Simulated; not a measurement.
Isolated molecules relaxed with PBE0-D4/def2-TZVP; ΔE leaves out vibrations. CBS: MP2 limit from def2 TZ/QZ plus the TZ coupled-cluster correction, frozen cores. This one scheme is used for every species, atoms too. For atomizations the MP2-based limit and the directly extrapolated one differ by several kJ/mol either way, and by 10 to 25 for some Ge, Se and Sn compounds, so smaller differences from it don't rank the levels. Functionals use def2-TZVPP. HSE06 is defined as in plane-wave codes. No spin–orbit coupling; open shells (•) take unrestricted orbitals. Spin–orbit coupling would lower the free atoms: a little for C, Si; clearly for Br. For Br outer-core shells are correlated without core-valence functions, so the limit isn't a true one: a few kJ/mol of doubt a bond, and 10 to 20 or more in all where bonds break to atoms. Scalar relativity is left out up to krypton.

`BrC1[SiH2][SiH2]1` → Br• + C• + 5 H• + 2 Si•  (atomization)

```json
{"level": "PBE-D4", "ΔE (kJ/mol)": "2737.9"}
{"level": "HSE06-D4", "ΔE (kJ/mol)": "2713.7"}
{"level": "revPBE", "ΔE (kJ/mol)": "2619.7"}
{"level": "LC-ωPBE", "ΔE (kJ/mol)": "2679.5"}
{"level": "CCSD/def2-SVP", "ΔE (kJ/mol)": "2482.9"}
{"level": "MP2/def2-TZVPP", "ΔE (kJ/mol)": "2656.2"}
{"level": "CCSD(T)/def2-TZVPP", "ΔE (kJ/mol)": "2636.8"}
{"level": "HF/def2-QZVPP", "ΔE (kJ/mol)": "1964.2"}
```

Q: What does CCSD(T)/CBS give? (Best estimate.)

A: The calculation gave: +2719.1 kJ/mol. The listed levels differ from it by 18.8, -5.4, -99.4, -39.6, -236.2, -62.9, -82.3, -754.9 kJ/mol.

Largest T1 diagnostic among the species: 0.012.

From r2SCAN to r2SCAN0 (25 % exact exchange), in def2-TZVPP and without D4, ΔE moves by −32.7 kJ/mol: exact exchange takes away binding that semilocal exchange gives to molecules. In def2-TZVPP, CCSD(T) changes the Hartree–Fock value by +676.4 kJ/mol (the triples alone add +43.8 kJ/mol) and MP2 changes it by +695.8 kJ/mol; breaking electron pairs costs correlation energy, which Hartree–Fock lacks.

Wall-clock times of runs on species here (9 atoms): PBE-D4/def2-TZVPP single point, 2.7 s; LC-wPBE/def2-TZVPP single point, 3 s; CCSD(T)/def2-SVP single point, 4.8 s; MP2/def2-QZVPP single point, 21 s; CCSD(T)/def2-TZVPP single point, 2.1 min; PBE0-D4/def2-TZVP vibrational analysis, 2.4 min. They ran on 4 threads of Arm Neoverse V1. The hosts were shared, so the times are rough. The program was a development build.
